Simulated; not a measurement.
**Which is lower?**

The two ends of one reaction step of C2H7BO, singlet (PBE0-D4/def2-TZVP).

A:

```
atom    x (Å)    y (Å)    z (Å)
  B1  -0.8656   1.3263  -1.1694
  O2  -0.9537   0.4317  -0.1777
  C3  -0.0744  -0.6805  -0.0782
  C4   0.7672  -0.5692   1.1688
  H5   0.1343  -0.4906   2.0546
  H6  -1.6467   2.2330  -1.1550
  H7  -0.0284   1.2017  -2.0257
  H8  -0.6975  -1.5785  -0.0426
  H9   0.5526  -0.7333  -0.9751
 H10   1.4011  -1.4527   1.2745
 H11   1.4109   0.3121   1.1260
```

B:

B1  (-1.434, 1.560, -0.872)
O2  (-0.683, 0.632, -1.489)
C3  (1.232, -1.420, 0.272)
C4  (0.701, -0.651, 1.213)
H5  (-0.161, 0.097, -0.873)
H6  (-1.416, 1.664, 0.327)
H7  (-2.113, 2.267, -1.561)
H8  (0.754, -2.341, -0.046)
H9  (2.170, -1.166, -0.209)
H10  (-0.233, -0.908, 1.700)
H11  (1.183, 0.266, 1.538)
(Å)

Computed with an electronic-structure code (basis: def2-TZVPP); correlated methods freeze the cores. B3LYP uses VWN-RPA correlation.

(1) Which structure is lower at CCSD(T), and by how much? (Judge from chemistry; the value comes from the calculation.)

The T1 diagnostic stays at or below 0.013.

## Answers

(1) Computed: A, by 0.572 eV (electronic energy, against the other). By their contacts, A is C₂H₇BO ([BH2][O][CH2][CH3]) and B is a complex of BH₃O ([BH2][OH]) + C₂H₄ (C=C).

All methods give the same order:

```tsv
method	E(B) − E(A) (eV)
SPW92	0.945
PBE-D4	0.644
BLYP-D4	0.465
r2SCAN-D4	0.673
B97M-V	0.643
PBE0-D4	0.734
B3LYP-D4	0.557
r2SCAN0-D4	0.735
BHLYP-D4	0.653
CAM-B3LYP-D4	0.660
wB97X-V	0.739
wB97M-V	0.624
B2PLYP	0.560
PBE-QIDH	0.759
RPA on PBE	0.576
HF	0.542
MP2	0.612
CCSD	0.590
CCSD(T)	0.572
```

Labels in which every atom is bracketed show which atoms are joined, not bond orders.

For scale, one of the runs: CCSD(T)/def2-TZVPP, 222 basis functions (an equivalent command: `dft run in.yaml --threads 4`). Hardware: 4 CPU threads, shared host. Wall time 60 s; peak host memory 3.7 GiB.
